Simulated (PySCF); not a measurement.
methyl 2,2-dimethylpropanoate (C6H12O2), SMILES CC(C(=O)OC)(C)C. Atoms are numbered in the order given.

```xyz
20

C      2.6662     0.3183    -0.5263
O      1.4318     0.3406     0.1898
C      0.3585    -0.1106    -0.4943
O      0.4317    -0.5072    -1.6337
C     -0.9111    -0.0465     0.3529
C     -1.1591     1.4159     0.7612
C     -0.7118    -0.9104     1.6101
C     -2.0799    -0.5750    -0.4796
H      2.9193    -0.7080    -0.8323
H      2.6023     0.9429    -1.4301
H      3.4242     0.7126     0.1609
H     -2.0819     1.4833     1.3600
H     -1.2825     2.0604    -0.1242
H     -0.3247     1.8075     1.3611
H     -1.6261    -0.8881     2.2252
H     -0.5092    -1.9603     1.3432
H      0.1264    -0.5396     2.2178
H     -3.0086    -0.5380     0.1115
H     -2.2195     0.0244    -1.3915
H     -1.9043    -1.6148    -0.7934
```

Geometry: r2SCAN-D4/def2-SVP.

These are M06-2X/def2-SVP run with PySCF values and carry that method's errors.

ESP charges are fitted to the potential on shells at 1.4 to 2.0 van der Waals radii. Atomic charges (e):

| atom | Mulliken | meta-Löwdin | ESP fit | IAO | Löwdin |
|---|---|---|---|---|---|
| C1 | 0.13 | … | -0.33 | -0.18 | 0.08 |
| O2 | -0.37 | … | -0.28 | -0.36 | -0.12 |
| C3 | 0.30 | 0.51 | 0.68 | 0.52 | 0.12 |
| O4 | -0.25 | -0.45 | -0.52 | -0.46 | -0.18 |
| C5 | -0.41 | … | 0.34 | 0.01 | -0.10 |
| C6 | 0.00 | -0.28 | -0.45 | -0.38 | -0.05 |
| C7 | 0.00 | -0.28 | -0.45 | -0.38 | -0.05 |
| C8 | 0.03 | -0.28 | -0.57 | -0.38 | -0.05 |
| H9 | 0.06 | 0.11 | 0.15 | 0.14 | 0.03 |
| H10 | 0.06 | 0.11 | 0.15 | 0.14 | 0.03 |
| H11 | 0.06 | 0.11 | 0.16 | 0.15 | 0.03 |
| H12 | 0.04 | … | 0.13 | 0.13 | 0.03 |
| H13 | 0.04 | … | 0.11 | 0.13 | 0.03 |
| H14 | 0.06 | … | 0.10 | 0.14 | 0.03 |
| H15 | 0.04 | … | 0.13 | 0.13 | 0.03 |
| H16 | 0.04 | … | 0.11 | 0.13 | 0.03 |
| H17 | 0.06 | … | 0.10 | 0.14 | 0.03 |
| H18 | 0.03 | … | 0.15 | 0.12 | 0.03 |
| H19 | 0.05 | … | 0.14 | 0.14 | 0.03 |
| H20 | 0.05 | … | 0.14 | 0.14 | 0.03 |

Problem. Complete the blanks. (An estimate is asked for; the answer gives what the named calculation found.)

Solution. 
- C1, meta-Löwdin: -0.07
- O2, meta-Löwdin: -0.36
- C5, meta-Löwdin: 0.03
- H12, meta-Löwdin: 0.09
- H13, meta-Löwdin: 0.09
- H14, meta-Löwdin: 0.10
- H15, meta-Löwdin: 0.09
- H16, meta-Löwdin: 0.09
- H17, meta-Löwdin: 0.10
- H18, meta-Löwdin: 0.09
- H19, meta-Löwdin: 0.10
- H20, meta-Löwdin: 0.10

Computed Mayer and Wiberg (Löwdin basis) orders of the bonds:
| bond | Mayer | Wiberg |
|---|---|---|
| C1–O2 | 0.90 | 1.08 |
| O2–C3 | 1.14 | 1.33 |
| C3–O4 | 2.09 | 2.23 |
| C3–C5 | 0.89 | 0.98 |
| C5–C6 | 1.02 | 1.01 |
| C5–C7 | 1.02 | 1.01 |
| C5–C8 | 1.04 | 1.02 |
| C1–H9 | 0.98 | 0.97 |
| C1–H10 | 0.98 | 0.97 |
| C1–H11 | 0.98 | 0.97 |
| C6–H12 | 0.97 | 0.95 |
| C6–H13 | 0.97 | 0.96 |
| C6–H14 | 0.97 | 0.96 |
| C7–H15 | 0.97 | 0.95 |
| C7–H16 | 0.97 | 0.96 |
| C7–H17 | 0.97 | 0.96 |
| C8–H18 | 0.97 | 0.95 |
| C8–H19 | 0.96 | 0.95 |
| C8–H20 | 0.96 | 0.95 |
